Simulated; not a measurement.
**Redistribution: CHBr2F + CH2F2 → CH2BrF + CHBrF2**

Species: CHBr2F `FC(Br)Br`, singlet; CH2F2 `FCF`, singlet; CH2BrF (bromofluoromethane) `FCBr`, singlet; CHBrF2 (bromodifluoromethane) `FC(F)Br`, singlet. The partners trade Br for H; both sit on C, so the bond types are kept.

Shapes, held fixed at every level: PBE0-D4/def2-TZVP. Programs: an electronic-structure code. The zero-point and thermal change to 298 K, harmonic and unscaled (PBE0-D4/def2-TZVP), is -0.3 kJ/mol.

(1) Estimate the reaction enthalpy at 298 K.

Results:

(1) From tabulated heats of formation (Active Thermochemical Tables), ΔH(298 K) = -6.1 kJ/mol. Nearest: MP2/def2-SVP (-3.9); farthest: SPW92/def2-TZVPP (-9.9). 8 of 8 levels lie within 10 kJ/mol. Relativity is left out for Br. Outer-core shells of Br are correlated, in sets that cover them unevenly.

| level | kind | ΔH (kJ/mol) | computed − measured |
| --- | --- | --- | --- |
| SPW92/def2-TZVPP | LDA | -16.0 | -9.9 |
| PBE-D4/def2-TZVPP | GGA | -13.7 | -7.6 |
| r2SCAN0-D4/def2-TZVPP | global hybrid | -15.8 | -9.7 |
| wB97M-V/def2-TZVPP | range-separated hybrid | -13.9 | -7.8 |
| wB97X-V/def2-TZVPP | range-separated hybrid | -13.7 | -7.6 |
| B2PLYP/def2-TZVPP | double hybrid | -12.2 | -6.1 |
| MP2/def2-SVP | perturbation theory | -10.0 | -3.9 |
| CCSD(T)/def2-TZVPP | coupled cluster or CI | -10.6 | -4.5 |

Timing: 36 timed runs behind this (inputs of 5 atoms) needed 0.25 to 59 s of wall time each (median 2.3 s), on 2 to 4 threads of Arm Neoverse V1 (where recorded). Of these: PBE-D4/def2-TZVPP single point (4 runs), 0.5 to 1.5 s each; PBE0-D4/def2-TZVP vibrational analysis (4 runs), 7 to 59 s each. This isn't a like-for-like benchmark. Some hosts were shared, and the program was a development build.
